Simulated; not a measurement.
Program: an electronic-structure code.

The input (input.yaml):

```yaml
crystal:
  periodic: [false, false, false]
  atoms:
    - { symbol: B, position_ang: [-0.133852, 0.28069, 0.45484] }
    - { symbol: "N", position_ang: [0.24817, -0.361386, 1.756702] }
    - { symbol: H, position_ang: [-0.416614, -1.047879, 2.096167] }
    - { symbol: H, position_ang: [1.163912, -0.796303, 1.761819] }
    - { symbol: H, position_ang: [0.735514, 0.306143, -0.398012] }
    - { symbol: H, position_ang: [-1.236731, -0.013339, 0.029049] }
    - { symbol: "N", position_ang: [-0.334778, 1.932772, 0.819215] }
    - { symbol: H, position_ang: [-0.698085, 2.418574, -0.002016] }
    - { symbol: C, position_ang: [0.899364, 2.579557, 1.315352] }
    - { symbol: H, position_ang: [1.251685, 1.981875, 2.158137] }
    - { symbol: H, position_ang: [1.645476, 2.547826, 0.518487] }
    - { symbol: H, position_ang: [0.72727, 3.615352, 1.62623] }
    - { symbol: H, position_ang: [-1.056032, 1.976719, 1.540732] }
basis:
  gaussian: { orbitals: "6-31G*" }
hamiltonian:
  xc: b3lyp
  dispersion: d4
neb:
  order_check: false
  images: 5
  f_tol: 0.05
  max_iterations: 8
  optimiser: lbfgs
  climbing: immediate
  final_atoms:
    - { symbol: B, position_ang: [-0.10568485, 1.06474277, -0.85004394] }
    - { symbol: "N", position_ang: [-0.25676938, -0.48484673, 2.87709921] }
    - { symbol: H, position_ang: [-0.44233696, 0.26114159, 3.54656042] }
    - { symbol: H, position_ang: [0.73789982, -0.6942398, 2.95508503] }
    - { symbol: H, position_ang: [0.97036852, 0.76273021, -1.27990269] }
    - { symbol: H, position_ang: [-1.12545073, 0.72080749, -1.37202154] }
    - { symbol: "N", position_ang: [-0.17377591, 1.84169139, 0.30412779] }
    - { symbol: H, position_ang: [-1.08286671, 2.11606614, 0.66049846] }
    - { symbol: C, position_ang: [0.94158508, 2.37729236, 1.07381548] }
    - { symbol: H, position_ang: [1.87602407, 2.09239175, 0.58490398] }
    - { symbol: H, position_ang: [0.89899055, 3.47190993, 1.13285814] }
    - { symbol: H, position_ang: [0.94665993, 1.97233619, 2.09368449] }
    - { symbol: H, position_ang: [-0.38934444, -0.08142228, 1.95003716] }
  initial_path: idpp
  relax_end_points: true
```

Run as:

```bash
$ dft run input.yaml --threads 1 --pin off --max-ram 2048MiB --backend cpu --events-out ev --progress --plain --runs-dir out
```

Problem. Does this input run?

Solution. The input was rejected before any iteration.

```
Error: invalid value for `basis.gaussian`: such a run doesn't read neb.relax_end_points; remove what it names
```

Timing: the B3LYP-D4/6-31G* path search behind this (13 atoms in its input) lasted 0.02 s of wall time on one thread of Arm Neoverse V2. The host was shared with other jobs. The program was a development build.
